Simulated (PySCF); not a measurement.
**Two-component Hartree-Fock for Md(59+) (mendelevium, charge +59)**

Start: [Kr] 4d6; 4d3/2 filled at m_j = -3/2, -1/2, +1/2, +3/2; 4d5/2 filled at m_j = +3/2, +5/2. Calculated with PySCF 2.14 in an even-tempered Gaussian basis (16 s from 10 bohr⁻², ratio 2.8; 14 p from 13 bohr⁻², ratio 2.8; 9 d from 13 bohr⁻², ratio 2.8; 3 f from 53 bohr⁻², ratio 3): generalised Hartree-Fock with the X2C-1e Hamiltonian and a Gaussian nucleus; one run each with spin-orbit coupling (SO) switched off, then screened by Boettger's factors.

```json
{"spinor shell": "1s1/2", "electrons": "2", "ε, spin-free (eV)": "-149875.8", "ε, screened SO (eV)": "-149723.6", "weight of nominal j (screened SO)": "1.000", "rms radius, screened SO (bohr)": "0.0131"}
{"spinor shell": "2s1/2", "electrons": "2", "ε, spin-free (eV)": "-31946.6", "ε, screened SO (eV)": "-31894.8", "weight of nominal j (screened SO)": "1.000", "rms radius, screened SO (bohr)": "0.0534"}
{"spinor shell": "2p1/2", "electrons": "2", "ε, spin-free (eV)": "-26320.2", "ε, screened SO (eV)": "-30952.8", "weight of nominal j (screened SO)": "1.000", "rms radius, screened SO (bohr)": "0.0443"}
{"spinor shell": "3s1/2", "electrons": "2", "ε, spin-free (eV)": "-10764.2", "ε, screened SO (eV)": "-10744.9", "weight of nominal j (screened SO)": "1.000", "rms radius, screened SO (bohr)": "0.136"}
{"spinor shell": "3p1/2", "electrons": "2", "ε, spin-free (eV)": "-9201.1", "ε, screened SO (eV)": "-10321.4", "weight of nominal j (screened SO)": "1.000", "rms radius, screened SO (bohr)": "0.128"}
{"spinor shell": "3p3/2", "electrons": "4", "ε, spin-free (eV)": "-9201.1", "ε, screened SO (eV)": "-8813.4", "weight of nominal j (screened SO)": "1.000", "rms radius, screened SO (bohr)": "0.149"}
{"spinor shell": "3d3/2", "electrons": "4", "ε, spin-free (eV)": "-8020.3", "ε, screened SO (eV)": "-8189.9", "weight of nominal j (screened SO)": "1.000", "rms radius, screened SO (bohr)": "0.128"}
{"spinor shell": "3d5/2", "electrons": "6", "ε, spin-free (eV)": "-8020.3", "ε, screened SO (eV)": "-7892.8", "weight of nominal j (screened SO)": "1.000", "rms radius, screened SO (bohr)": "0.133"}
{"spinor shell": "4s1/2", "electrons": "2", "ε, spin-free (eV)": "-4906.4", "ε, screened SO (eV)": "-4898.9", "weight of nominal j (screened SO)": "1.000", "rms radius, screened SO (bohr)": "0.282"}
{"spinor shell": "4p1/2", "electrons": "2", "ε, spin-free (eV)": "-4338.1", "ε, screened SO (eV)": "-4719.7", "weight of nominal j (screened SO)": "1.000", "rms radius, screened SO (bohr)": "0.277"}
{"spinor shell": "4p3/2", "electrons": "4", "ε, spin-free (eV)": "-4338.1", "ε, screened SO (eV)": "-4202.7", "weight of nominal j (screened SO)": "1.000", "rms radius, screened SO (bohr)": "0.313"}
{"spinor shell": "4d3/2", "electrons": "4", "ε, spin-free (eV)": "-3891.3", "ε, screened SO (eV)": "-3941.4", "weight of nominal j (screened SO)": "0.999", "rms radius, screened SO (bohr)": "0.293"}
{"spinor shell": "4d5/2", "electrons": "2", "ε, spin-free (eV)": "-3891.3", "ε, screened SO (eV)": "-3844.9", "weight of nominal j (screened SO)": "0.999", "rms radius, screened SO (bohr)": "0.302"}
```

Question: Where does 2p3/2 lie, and what is the 2p spin-orbit splitting (screened SO)?

Answer: At -24795.6 eV, 6157.2 eV above 2p1/2.

| quantity | spin-free | screened SO |
| --- | --- | --- |
| E (hartree) | -32855.07874 | -33026.49375 |
| M_J | 4 | 4 |
| ⟨J²⟩ | 20.000 | 20.002 |
| ⟨L²⟩ | 6.000 | 14.109 |
| ⟨S²⟩ | 6.000 | 2.931 |

Each row is a mean over spinors that exchange with the open shell spreads, by up to 29.798 eV (4p3/2).

Breit and QED terms are absent; they matter most for the inner s and p1/2 levels.

Densities and radii are taken from the X2C orbitals without a picture-change correction, which distorts them close to the nucleus.

Without spin-orbit coupling the j labels of p, d and f shells carry no meaning; the spin-free column gives the mean over the occupied spinors of each nl shell.

Run times: of two timed runs behind this, the shorter took 10 s of wall time and the longer 26 s, on one thread of Arm Neoverse N1. The hosts were shared with other jobs, which can slow a run. Work shared with other runs, such as the integrals, isn't counted.
